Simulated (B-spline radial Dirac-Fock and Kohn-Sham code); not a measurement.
Calculated with a radial finite-basis atomic code, using Dirac-Fock energy differences between relaxed states, corrected for Breit and QED terms. Free neutral atoms.

Q: Order these X-ray lines by photon energy, lowest first.
A. Lu Lβ7
B. Tl Lβ3
C. Nd Lγ2
D. La Lγ4
E. Hg Lβ7
F. Fr Lβ4

A: D (6259.2 eV), C (6873.6 eV), A (9182.2 eV), E (12157.1 eV), B (12391.3 eV), F (14318.1 eV).
